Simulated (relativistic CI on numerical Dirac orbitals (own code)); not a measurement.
Md⁴²⁺: q coefficients and field-shift factors

Method of calculation: Dirac-Coulomb-Breit CI, separate exchange-only KLI orbitals for each configuration, derivatives by finite differences, unscaled Slater integrals, QED left out (own radial code, finite nucleus).

Configuration list (outside the closed core [Ar] 3d10 4s2): 4p6.4d10.4f13, 4p6.4d9.4f14, 4p6.4d10.4f12.5s, 4p6.4d10.4f11.5s2, 4p6.4d10.4f12.5p, 4p5.4d10.4f14, 4p6.4d10.4f12.5d, 4p6.4d9.4f13.5s. Levels of other configurations are missing.

With x = (α/α₀)² − 1 an excitation energy changes as ω = ω₀ + qx; K = 2q/ω₀ is the relative enhancement. Terms are leading LS components, so labels can repeat. The field-shift factor is F = δν/δ⟨r²⟩ for the transition from the lowest level.

Lowest level 4p6.4d10.4f13 2F°_7/2.

```tsv
Level	ω₀ (cm⁻¹)	q (cm⁻¹)	K	F (GHz/fm²)
4p6.4d10.4f13 2F°_5/2	166271	153300	1.84	30.3
4p6.4d10.4f12.5s 4H_13/2	2328961	-2.62e+06	-2.25	10900
4p6.4d10.4f12.5s 2H_11/2	2344372	-2.612e+06	-2.23	10800
4p6.4d10.4f12.5s 4F_9/2	2347600	-2.62e+06	-2.23	10900
4p6.4d10.4f12.5s 2F_7/2	2357437	-2.615e+06	-2.22	10800
4p6.4d10.4f12.5s 2D_5/2	2406864	-2.615e+06	-2.17	10900
4p6.4d10.4f12.5s 2D_3/2	2409375	-2.611e+06	-2.17	10800
4p6.4d10.4f12.5s 4H_11/2	2495601	-2.465e+06	-1.98	10900
4p6.4d10.4f12.5s 4H_9/2	2496138	-2.464e+06	-1.97	10900
4p6.4d10.4f12.5s 4P_1/2	2498727	-2.604e+06	-2.08	10900
4p6.4d10.4f12.5s 4F_7/2	2511962	-2.465e+06	-1.96	10900
4p6.4d10.4f12.5s 2G_9/2	2516174	-2.463e+06	-1.96	10900
4p6.4d10.4f12.5s 4F_5/2	2522199	-2.462e+06	-1.95	10900
4p6.4d10.4f12.5s 2F_7/2	2524275	-2.459e+06	-1.95	10900
4p6.4d10.4f12.5s 4P_5/2	2569121	-2.461e+06	-1.92	10900
4p6.4d10.4f12.5s 4F_3/2	2572618	-2.46e+06	-1.91	10900
4p6.4d10.4f12.5s 2I_13/2	2580915	-2.471e+06	-1.91	10900
4p6.4d10.4f12.5s 2I_11/2	2582629	-2.469e+06	-1.91	10900
4p6.4d10.4f12.5s 4P_3/2	2602247	-2.461e+06	-1.89	10900
4p6.4d10.4f12.5s 2P_1/2	2612960	-2.457e+06	-1.88	10900
4p6.4d10.4f12.5s 4H_7/2	2668274	-2.312e+06	-1.73	10900
4p6.4d10.4f12.5s 2H_9/2	2676959	-2.307e+06	-1.72	10900
4p6.4d10.4f12.5s 2D_3/2	2722697	-2.315e+06	-1.7	10900
```

At this charge energies of transitions that change n are usually good to better than 1 %, and those within a shell (Δn = 0) to a few per cent.
